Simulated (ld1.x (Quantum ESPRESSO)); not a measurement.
# PBE RRKJ dataset for polonium (Po), fully relativistic all-electron reference.

Input for ld1.x (Quantum ESPRESSO) 7.5:

```
&input
   title='Po', zed=84., rel=2, dft='PBE', iswitch=3,
   config='[Xe] 4f14 5d10 6s2 6p2', rel_dist='average',
   nld=3, rlderiv=2.40, eminld=-4.0, emaxld=5.0, deld=0.02
 /
 &inputp
   pseudotype=2, tm=.false., lloc=1,
   nlcc=.true., new_core_ps=.true., rcore=1.15,
   file_pseudopw='Po.UPF', file_wfcaegen='ae.wfc', file_wfcncgen='nc.wfc', file_beta='beta', file_chi='chi'
 /
2
6S  1  0   2.00   0.00  1.55  1.55  0.0
6P  2  1   2.00   0.00  2.20  2.20  0.0
 &test
   configts(1)='6s2 6p2'
 /
```

Command:

```bash
ld1.x < Po.in > Po.out
```

Output (shortened: banner, matrices, multipoles, cross overlaps and the repeated all-electron block are left out):

```
[... start of the log left out ...]
     s(4F/4F) =  1.000000  <r> =   0.4321  <r2> =    0.2222  r(max) =   0.3351
     s(5D/5D) =  1.000000  <r> =   1.1473  <r2> =    1.5127  r(max) =   0.9818
     s(5D/5D) =  1.000000  <r> =   1.1856  <r2> =    1.6167  r(max) =   1.0067
     s(6S/6S) =  1.000000  <r> =   1.9735  <r2> =    4.3629  r(max) =   1.7668
     s(6P/6P) =  1.000000  <r> =   2.2998  <r2> =    5.9573  r(max) =   2.0021
     s(6P/6P) =  1.000000  <r> =   2.5548  <r2> =    7.3402  r(max) =   2.2405

     ------------------------ End of All-electron run ------------------------

     --------------------- Generating NC pseudopotential ---------------------

      Generating local pot.: lloc=1, j= 0.50, matching radius rcloc =   2.2000

      Generating local pot.: lloc=1, j= 1.50, matching radius rcloc =   2.2000

      Computing core charge for nlcc:

       r > 1.16 : true rho core
      Core charge pseudized with two Bessel functions
      Integrated core pseudo-charge :  27.96

     Fully relativistic calculation: |psi|^2

     Wfc 6S LC norm =  0.99985377 SC norm =  0.00014285 missing  0.00000338
     Message from routine compute phi:
     negative determinant

      ld=   0.522761 f2ae  2.526335 faenor  0.247686
           0        1284        1283   98.907315164542098

 %%%%%%%%%%%%%%%%%%%%%%%%%%%%%%%%%%%%%%%%%%%%%%%%%%%%%%%%%%%%%%%%%%%%%%%%%%%%%%
     Error in routine compute_chi (1):
     n is too large
 %%%%%%%%%%%%%%%%%%%%%%%%%%%%%%%%%%%%%%%%%%%%%%%%%%%%%%%%%%%%%%%%%%%%%%%%%%%%%%

     stopping ...
```

The run stopped because the Bessel-function wave could not be built (negative determinant in compute_phi), and the routine for χ then failed on it.

The run took about 0.96 s on one core of a shared server CPU.
